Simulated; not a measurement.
Reaction (cleavage of the Si–Si bond): `[AlH2][SiH]([SiH3])Cl` + `CCB(O)O` → `CCB(O)O[SiH3]` + `[AlH2][SiH2]Cl`

Isolated molecules relaxed with PBE0-D4/def2-TZVP; ΔE leaves out vibrations. CCSD(T)/CBS is the MP2 limit (def2-TZVPP, def2-QZVPP) plus CCSD(T) − MP2 in def2-TZVPP, frozen cores. DFT in def2-TZVPP. One conformer a species, not always the lowest.

`[AlH2][SiH]([SiH3])Cl`:

Z-matrix (Å, degrees):
```
Si
Si 1 2.343
Cl 1 2.084 2 107.3
Al 1 2.456 2 113.4 3 122.4
H 1 1.493 2 107.3 3 -114.2
H 2 1.489 1 109.1 3 175.5
H 2 1.486 1 111.1 3 54.9
H 2 1.488 1 109.7 3 -65.7
H 4 1.585 1 120.7 2 -111.9
H 4 1.588 1 118.5 2 66.6
```

`CCB(O)O`:

Cartesian coordinates in Å:
```
C 0.093 1.050 1.110
C -0.261 -0.362 0.661
B -0.026 -0.678 -0.864
O 0.456 0.234 -1.765
O -0.316 -1.926 -1.329
H -0.094 1.201 2.175
H 1.151 1.274 0.940
H -0.496 1.804 0.577
H -1.312 -0.580 0.889
H 0.303 -1.099 1.245
H 0.638 1.090 -1.370
H -0.136 -2.008 -2.270
```

`CCB(O)O[SiH3]`:

Z-matrix (Å, degrees):
```
C
C 1 1.523
H 1 1.092 2 111.1
H 1 1.093 2 111.7 3 -120.5
H 1 1.092 2 111.1 3 118.9
B 2 1.572 1 115.8 3 -59.5
H 2 1.099 1 110.2 3 177.8
H 2 1.099 1 110.2 3 63.4
O 6 1.375 2 122.3 1 179.9
O 6 1.360 2 120.0 1 -0.1
Si 9 1.646 6 132.7 2 -0.2
H 10 0.962 6 111.8 2 -180.0
H 11 1.486 9 110.6 6 -60.2
H 11 1.481 9 107.1 6 -179.7
H 11 1.486 9 110.6 6 60.8
```

`[AlH2][SiH2]Cl`:

Cartesian coordinates in Å:
```
Al -0.300 1.274 0.595
Si 0.248 -0.781 -0.634
Cl 0.072 -2.226 0.863
H -1.812 1.739 0.712
H 0.847 2.064 1.354
H 1.631 -0.890 -1.170
H -0.686 -1.179 -1.721
```

**Question.** Is it downhill or uphill in electronic energy at CCSD(T)/CBS, and by how much? (An estimate is asked.)

**Answer.** Computed: Downhill: ΔE = -78.7 kJ/mol.

**Question.** What do these levels give: PBE0, MP2/def2-TZVPP, HF/def2-QZVPP, MP2/def2-QZVPP, HF/CBS(def2), CCSD/CBS(def2)? (An estimate is asked.)

**Answer.** Computed: PBE0 -60.1, MP2/def2-TZVPP -85.0, HF/def2-QZVPP -108.7, MP2/def2-QZVPP -85.5, HF/CBS(def2) -109.0, CCSD/CBS(def2) -82.6 kJ/mol.

Largest T1 diagnostic among the species: 0.012.

In def2-TZVPP, CCSD(T) changes the Hartree–Fock value by +27.2 kJ/mol (the triples alone add +3.9 kJ/mol) and MP2 changes it by +21.4 kJ/mol. From PBE to PBE0 (25 % exact exchange), in def2-TZVPP and without D4, ΔE moves by −7.9 kJ/mol.

Wall times of runs on species here (7 to 15 atoms): PBE0-D4/def2-TZVPP single point (4 runs), 2.6 to 22 s each on 2 to 4 threads, plus one NVIDIA H100 GPU for one of the runs; MP2/def2-QZVPP single point (4 runs), 12 to 38 s each on 2 to 4 threads, plus one NVIDIA H100 GPU for one of the runs; CCSD(T)/def2-TZVPP single point (4 runs), 25 s to 8.1 min each on 2 to 4 threads, plus one NVIDIA H100 GPU for one of the runs; PBE0-D4/def2-TZVP vibrational analysis (3 runs), 69 s to 4.5 min each on 2 to 4 threads. They ran on various AMD EPYC, Arm Neoverse and Intel Xeon processors. The hosts and some GPUs were shared with other jobs. The program was a development build.
